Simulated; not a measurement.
Reactions of CH6FInO4Si (`[CH3][In]([F])[O][Si](O)(O)O`).

Gas-phase electronic energies from the program, PBE0-D4/def2-TZVP geometries. CBS: MP2 limit from def2 TZ/QZ plus the TZ coupled-cluster correction, frozen cores. This one scheme is used for every species, atoms too. DFT in def2-TZVPP. No spin–orbit coupling; open shells (•) take unrestricted orbitals. Spin–orbit coupling would lower the free atoms: a little for C, F, O, Si; strongly for In. Elements past krypton have def2 core potentials. For Ge, In, Se, Te outer-core shells are correlated without core-valence functions, so the limit isn't a true one: a few kJ/mol of doubt a bond, and 10 to 20 or more in all where bonds break to atoms. Scalar relativity is left out up to krypton. Each species was taken in one conformer, which may not be the lowest. Close contacts that the SMILES don't draw, and that count in the energies: O···In 2.38 Å in `[CH3][In]([F])[O][Si](O)(O)O`.

```
                                                                                  reaction  PBE-D4 (kJ/mol)
         `[CH3][In]([F])[O][Si](O)(O)O` + H₂Te → `[CH3][In]([F])[TeH]` + orthosilicic acid              -59
`[CH3][In]([F])[O][Si](O)(O)O` + dimethylamine → `CN(C)[Si](O)(O)O` + `[CH3][In]([OH])[F]`               90
   `[CH3][In]([F])[O][Si](O)(O)O` + `CC[SiH3]` → `[CH3][In]([F])[SiH3]` + `CCO[Si](O)(O)O`               96
              `[CH3][In]([F])[O][Si](O)(O)O` + NH₃ → `N[Si](O)(O)O` + `[CH3][In]([OH])[F]`               88
                        `[CH3][In]([F])[O][Si](O)(O)O` → C• + F• + 6 H• + In• + 4 O• + Si•             5612
         `[CH3][In]([F])[O][Si](O)(O)O` + H₂Se → `[CH3][In]([F])[SeH]` + orthosilicic acid              -46
            `[CH3][In]([F])[O][Si](O)(O)O` + H–F → `[CH3][In]([F])[F]` + orthosilicic acid                5
        `[CH3][In]([F])[O][Si](O)(O)O` + GeH₄ → `[CH3][In]([F])[GeH3]` + orthosilicic acid                8
          `[CH3][In]([F])[O][Si](O)(O)O` + `CCS` → `CCS[Si](O)(O)O` + `[CH3][In]([OH])[F]`               82
       `[CH3][In]([F])[O][Si](O)(O)O` + CH₃NH₂ → `C[NH][In]([CH3])[F]` + orthosilicic acid               62
```

(1) Give the CCSD(T)/CBS values in the same order. (Estimate.)

Largest T1 diagnostic: 0.016, for `[CH3][In]([OH])[F]`.

## Answers

(1) The calculation gave: -48, 109, 125, 105, 5599, -31, 25, 29, 110, 72 kJ/mol.

Wall-clock times of runs on species here (2 to 16 atoms): PBE0-D4/def2-TZVPP single point (22 runs), 0.15 to 10 s each on 2 to 4 threads, plus one NVIDIA H100 GPU for 4 of the runs; PBE-D4/def2-TZVPP single point (22 runs), 0.2 to 11 s each on 2 to 4 threads, plus one NVIDIA H100 GPU for 4 of the runs; CCSD(T)/def2-TZVPP single point (22 runs), 0.25 s to 4.6 min each on 2 to 4 threads, plus one NVIDIA H100 GPU for 6 of the runs; PBE0-D4/def2-TZVP vibrational analysis (20 runs), 1.2 s to 4.1 min each on 2 to 4 threads, plus one NVIDIA H100 GPU for 3 of the runs. They ran on various AMD EPYC, Arm Neoverse and Intel Xeon processors (where recorded). Some hosts and some GPUs were shared with other jobs. The program was a development build.
